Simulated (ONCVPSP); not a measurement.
**Cutoff test, aluminium, ONCV**

* Element: aluminium (Al)
* Generator: ONCVPSP 4.0.1
* Type: optimised norm-conserving Vanderbilt (ONCV)
* Functional: PBEsol
* Relativity: scalar-relativistic
* Frozen core: [Ne]
* Valence charge: 3
* Reference configuration: 3s1 (charge +2)
* Partial waves: 3s: rc 2.05 bohr, ncon 4, nbas 8, qcut 2.7 1/bohr, 3 projectors, debl 0.7 Ha; p scattering state at 0.32 Ha: rc 1.60 bohr, ncon 4, nbas 8, qcut 4.1 1/bohr, 2 projectors, debl 0.7 Ha; d scattering state at 0.07 Ha: rc 1.60 bohr, ncon 5, nbas 9, qcut 5.7 1/bohr, 2 projectors, debl 2.5 Ha
* Local potential: polynomial inside 1.00 bohr (lpopt 5, dvloc0 4 Ha)
* Core correction: none

In the s channel the program set the typed energies aside and used -0.869, 0.250, 0.950 Ha. In the p channel the program set the typed energies aside and used 0.050, 0.750 Ha.

Problem. For each optimised wave give the share of its norm inside rc, the residual kinetic energy above qcut (Ha) and the cutoffs (Ha) for errors of 10, 1, 0.1 and 0.01 mHa per electron.

Solution.

```json
{"wave": "3s", "norm inside rc": "0.464", "residual KE": "7.3e-03", "10 mHa": "3.3", "1 mHa": "18.2", "0.1 mHa": "38.8", "0.01 mHa": "45.1"}
{"wave": "s projector 2", "norm inside rc": "0.090", "residual KE": "9.9e-03", "10 mHa": "3.6", "1 mHa": "8.8", "0.1 mHa": "22.7", "0.01 mHa": "49.3"}
{"wave": "s projector 3", "norm inside rc": "0.098", "residual KE": "4.3e-02", "10 mHa": "5.1", "1 mHa": "12.6", "0.1 mHa": "39.0", "0.01 mHa": "65.1"}
{"wave": "p projector 1", "norm inside rc": "0.098", "residual KE": "1.8e-04", "10 mHa": "2.4", "1 mHa": "4.5", "0.1 mHa": "24.4", "0.01 mHa": "77.4"}
{"wave": "p projector 2", "norm inside rc": "0.131", "residual KE": "5.5e-03", "10 mHa": "4.2", "1 mHa": "37.2", "0.1 mHa": "99.3", "0.01 mHa": "112.7"}
{"wave": "d projector 1", "norm inside rc": "0.088", "residual KE": "6.2e-04", "10 mHa": "8.5", "1 mHa": "15.0", "0.1 mHa": "53.7", "0.01 mHa": "107.4"}
{"wave": "d projector 2", "norm inside rc": "0.110", "residual KE": "1.3e-02", "10 mHa": "16.9", "1 mHa": "24.0", "0.1 mHa": "67.5", "0.01 mHa": "119.8"}
```

The occupied waves need 18 Ha and 39 Ha for 1 and 0.1 mHa. Note: no bound ghost flagged but for a GHOST(-) flag that falls on a real empty level of the atom; GHOST(+) flagged for s at 116.8 eV, p at 548.3 eV. 1 of 4 tests not solved or not reliable.

Cost: the ONCVPSP run behind this took 3.8 s of wall time on one thread (processor not recorded).
